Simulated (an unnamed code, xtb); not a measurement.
## CH3AlF2: which of two structures lies lower

Structure X is a singlet given by its coordinates and structure Y is `F[CH2][AlH][F]`, a singlet. Both are isolated molecules in the gas phase, relaxed with PBE0-D3(BJ)/def2-SVP; the shapes shown needn't be the lowest conformers.

X (Å):

```xyz
7

C     0.6012   -0.2121   -0.5923
Al   -0.7301   -0.4982    0.7906
F    -2.1235    0.4126    0.6967
F     0.8408    0.6772    0.6158
H    -0.5626   -1.5374    1.9577
H     0.4593    0.4777   -1.4337
H     1.5197   -0.8009   -0.7083
```

Close contacts (Å): C1–Al2 1.94, C1–F4 1.52, Al2–F3 1.67, Al2–F4 1.97, C1–H6 1.10, C1–H7 1.10, Al2–H5 1.57.

Y (Å):

```json
{"atom": "C", "x (Å)": "-2.6507", "y (Å)": "0.3894", "z (Å)": "0.5067"}
{"atom": "Al", "x (Å)": "-1.2839", "y (Å)": "-0.9960", "z (Å)": "0.1706"}
{"atom": "F", "x (Å)": "-3.7283", "y (Å)": "0.3076", "z (Å)": "-0.3535"}
{"atom": "F", "x (Å)": "-1.5096", "y (Å)": "-2.1050", "z (Å)": "-1.0501"}
{"atom": "H", "x (Å)": "-3.0167", "y (Å)": "0.3232", "z (Å)": "1.5511"}
{"atom": "H", "x (Å)": "-2.2016", "y (Å)": "1.4000", "z (Å)": "0.4275"}
{"atom": "H", "x (Å)": "0.0446", "y (Å)": "-1.1109", "z (Å)": "1.0193"}
```

Question: Estimate which is lower in electronic energy at CCSD(T)/def2-TZVP, and by roughly how much.

Answer: The CCSD(T)/def2-TZVP calculation puts structure X lower, by 2.4 kcal/mol.

Level by level:

| level | geometry | E(Y) − E(X) (kcal/mol) | departure from the last row (kcal/mol) | job, with rough time for the two |
| --- | --- | --- | --- | --- |
| PBE0-D3(BJ)/def2-SVP | PBE0-D3(BJ)/def2-SVP | +1.3 | −1.1 | optimisation, 31 s |
| HF/def2-TZVP | PBE0-D3(BJ)/def2-SVP | +0.1 | −2.3 | part of the CCSD(T) run |
| MP2/def2-TZVP | PBE0-D3(BJ)/def2-SVP | +2.3 | −0.1 | part of the CCSD(T) run |
| CCSD(T)/def2-TZVP | PBE0-D3(BJ)/def2-SVP | +2.4 |  | single point, 85 s |

HF/def2-TZVP finds them nearly level. The largest departure from CCSD(T)/def2-TZVP is that of HF/def2-TZVP, 2.3 kcal/mol. Levels run at GFN2-xTB geometries aren't shown.

With harmonic frequencies from PBE0-D3(BJ)/def2-SVP (ideal gas, rigid rotor, one conformer each, 298.15 K, 1 atm): on the last row, ΔE + ΔZPE = +2.3, ΔH = +2.5, ΔG = +1.5 kcal/mol.

The correlated steps freeze 8 core orbitals. Mirror images aren't counted in ΔG. Codes used: unnamed code; the last row on 1 thread of Arm Neoverse V1 on a shared host.

Hardware: 10 timed runs behind this (inputs of 7 atoms), on one thread of Arm Neoverse V1. The machines were shared, and the unnamed code was a development build.
